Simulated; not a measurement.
Fractional charge and spin in the 6p shell of polonium: the spin-up occupation runs from 2 to 3 and the spin-down occupation from 0 to 1; the fullest corner is Po, [Hg] 6p(up 3, down 1). All-electron calculation, scalar-relativistic Kohn-Sham, PBE, spin-polarised, spherical densities, point nucleus. Program: a radial shooting solver on a logarithmic mesh with Libxc functionals. Energy (eV) minus the two flat planes that join the four corners (they meet along the diagonal where the two added fractions sum to one electron); zero is where a piecewise linear energy would lie.

| down \ up | 2 | 2.5 | 3 |
|---|---|---|---|
| 0 | 0.000 | -1.011 | 0.000 |
| 0.5 | -0.954 | 0.176 | -0.843 |
| 1 | 0.000 | -0.899 | 0.000 |

Corners above the fullest one (they belong to Po+ and the next ion): (up 3, down 0) 8.217 eV, (up 2, down 1) 9.626 eV, (up 2, down 0) 25.976 eV. With half an added electron in each spin the energy lies 0.176 eV from the planes, and with half an added electron in spin up alone -1.011 eV. The planes are only a guide here: the flat-plane condition holds for ground states with one frontier orbital, while this shell is degenerate and averaged over m.

Run times: 9 timed runs behind this needed 0.43 to 5.5 s of wall time each (median 0.44 s), on one thread (processor not recorded).
